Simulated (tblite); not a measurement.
Compound: C6H8F2O2.
SMILES with atom numbers: `[CH3:1][O:2][C@@:3]1([F:4])[CH2:5][O:6][CH:7]=[C:8]1[CH2:9][F:10]` (hydrogens: H11, H12, H13 on C1; H14, H15 on C5; H16 on C7; H17, H18 on C9)

Structure used (GFN2-xTB), in Å, numbered top down from 1:
```
atom  x, y, z in Å
C1     2.2816    0.6217    0.8728
O2     0.8673    0.6786    0.7567
C3     0.3082   -0.0917   -0.2322
F4     0.8875    0.2875   -1.4580
C5     0.4327   -1.6266   -0.0838
O6    -0.8864   -2.1521   -0.1130
C7    -1.7496   -1.1172   -0.2216
C8    -1.1871    0.0871   -0.2869
C9    -1.8028    1.4357   -0.4103
F10   -3.1692    1.3587   -0.3532
H11    2.7598    0.9198   -0.0628
H12    2.6223   -0.3790    1.1533
H13    2.5340    1.3291    1.6585
H14    0.8913   -1.8915    0.8728
H15    1.0092   -2.0571   -0.9060
H16   -2.7913   -1.3792   -0.2385
H17   -1.4733    2.0833    0.4110
H18   -1.5432    1.8994   -1.3705
```

Level: GFN2-xTB in tblite, geometry and Hessian alike; calculated harmonic values, unscaled, isolated species. The method is semi-empirical: single wavenumbers can be off by several per cent or more. One conformer, not necessarily the lowest.

Harmonic wavenumbers (cm⁻¹): 48.9, 93.5, 97.0, 131.4, 160.8, 184.4, 261.4, 308.5, 331.0, 365.9, 404.5, 534.1, 567.6, 633.3, 724.5, 784.6, 834.8, 869.1, 972.3, 982.2, 1009.9, 1015.9, 1036.8, 1068.4, 1125.1, 1128.1, 1150.7, 1163.6, 1180.1, 1186.1, 1206.5, 1241.7, 1306.9, 1328.6, 1397.5, 1426.8, 1434.6, 1461.7, 1472.3, 1715.8, 2910.6, 2931.5, 2946.5, 2958.9, 2973.4, 2975.9, 3040.4, 3152.7.

A = 1875, B = 1062, C = 812.8 MHz; mass 150.049 u (most abundant isotopes); point group C1, symmetry number 1.

Question: What is the zero-point energy?

Answer: ½Σν̃ = 29118 cm⁻¹ = 348.33 kJ/mol.

Question: Entropy at 350 K, 1 bar (ideal gas, RRHO, classical rotation)?

Answer: Translation 174.68, rotation 126.16, vibration 144.90: S = 445.7 J/(mol K).

Question: And Cp and H(350 K) − H(0)?

Answer: Cp = 181.00 J/(mol K), of which vibrations give 147.74 (their classical limit is 48 R = 399.1); H(350 K) − H(0) = 38.11 kJ/mol without the zero-point energy, 26.47 from vibrations.

Question: How do the functions run with temperature in this model?

Answer: 
```csv
T (K),S (J/(mol K)),Cp (J/(mol K)),H − H(0) (kJ/mol),G − H(0) (kJ/mol),ln q(vib)
150,331.8,101.0,10.09,-39.67,3.02
250,392.2,139.5,22.09,-75.97,5.71
298.15,418.5,159.5,29.28,-95.49,6.98
400,471.2,200.8,47.66,-140.82,9.63
600,565.5,264.5,94.62,-244.71,14.71
900,684.9,322.6,183.52,-432.89,21.89
```

q(vib) and H(0) count from the zero-point level.

Question: Which modes carry the vibrational entropy at 350 K?

Answer: 48.9 cm⁻¹: 21.67; 93.5 cm⁻¹: 16.32; 97.0 cm⁻¹: 16.01; 131.4 cm⁻¹: 13.54; 160.8 cm⁻¹: 11.91; 184.4 cm⁻¹: 10.81 J/(mol K); the other 42 give 54.65 together.

Question: Blend soft modes into free rotors: weight 1/[1 + (100 cm⁻¹/ν̃)⁴] for the oscillator and the rest for a rotor with moment μB/(μ + B), μ = h/(8π²ν), B = 10⁻⁴⁴ kg m². What vibrational entropy results?

Answer: 134.78 J/(mol K) in place of 144.90, which changes −T·S at 350 K by +3.54 kJ/mol.

Hindered rotation and anharmonicity are outside this model. Other conformers, if any are populated, would add a mixing term that is left out. The structure is chiral; the term R ln 2 for an equal mix with its mirror image is left out.

Cost: the GFN2-xTB harmonic vibrations run behind this (18 atoms in its input) took 0.58 s (wall time) on one thread of Arm Neoverse V2, with a peak memory of 0.18 GiB. The host was shared with other jobs.
